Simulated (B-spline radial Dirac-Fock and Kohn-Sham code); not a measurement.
# Subshell cross sections of Bk⁶⁺, photon energy 110 eV

System: Bk⁶⁺ in the configuration [Rn] 5f5.

Model: the independent-particle Dirac-Slater model, thresholds from Dirac-Fock. Program: a radial B-spline solver. The asymmetry parameter β is from the dipole term alone. Kinetic energies are from the vacuum level. Open shells are spread statistically over j, without multiplet splitting.

The last column is dσ/dΩ = σ/(4π) · [1 − (β/2) P₂(cos θ)] at θ = 90° from the beam of unpolarised light.

```csv
subshell,electrons,binding (eV),kinetic (eV),σ (kb),β,dσ/dΩ (kb/sr)
5f5/2,2.14,90.38,19.62,2880,0.36,249
5f7/2,2.86,88.58,21.42,?,?,?
6p3/2,4,96.45,13.55,329,0.20,27.5
```

Question: What are σ and β for 5f7/2?

Answer: σ = 3520 kb, the largest of all subshells and 52 % of the total, and β = 0.38, which gives dσ/dΩ = 307 kb/sr.

At such low photon energies correlation between channels can change these cross sections by tens of per cent.

Run: 6.9 s of CPU time on 1 thread of Neoverse-V1 (shared host), peak memory 0.43 GiB.

Values without a named source are computed, but for edge energies of neutral atoms, which are taken from tables.
